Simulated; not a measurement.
Si II, configuration [Ne] 3s2 3p1. Method: Dirac Kohn-Sham, BLYP, spin-unpolarised, spherical densities, point nucleus; open shells are shared between the two j in proportion to 2j + 1; computed with a radial shooting solver on a logarithmic mesh with Libxc functionals.

Normalised radial functions P(r) = r R(r) (large component), r in bohr:

r           2s1/2   2p3/2    3p3/2
0.005886   0.1485  0.0029   0.0008
0.008505   0.2062  0.0059   0.0016
0.01229    0.2815  0.0121   0.0032
0.01775    0.3746  0.0243   0.0064
0.02586    0.4820  0.0486   0.0128
0.03736    0.5810  0.0938   0.0247
0.05398    0.6358  0.1751   0.0461
0.07799    0.5848  0.3121   0.0820
0.1136     0.3462  0.5277   0.1378
0.1641    -0.1110  0.8085   0.2083
0.2371    -0.7162  1.1036   0.2751
0.3426    -1.2324  1.2942   0.2955
0.499     -1.3611  1.2414   0.2100
0.721     -1.0221  0.9242  -0.0079
1.042     -0.5005  0.4968  -0.3167
1.505     -0.1427  0.1730  -0.5897
2.175     -0.0197  0.0331  -0.6675
3.167     -0.0009  0.0025  -0.4914
4.576     0.0000  0.0001  -0.2257
6.612     0.0000  0.0000  -0.0547

2s1/2: eigenvalue -148.78 eV, 1 radial node at r = 0.152 bohr, <r> = 0.568 bohr, 90 % of the charge inside 0.896 bohr. 2p3/2: eigenvalue -104.84 eV, 0 radial nodes, <r> = 0.538 bohr, 90 % of the charge inside 0.905 bohr. 3p3/2: eigenvalue -11.503 eV, 1 radial node at r = 0.713 bohr, <r> = 2.47 bohr, 90 % of the charge inside 3.82 bohr.

The calculation behind this needed 0.06 s (wall time) on one thread (processor not recorded).
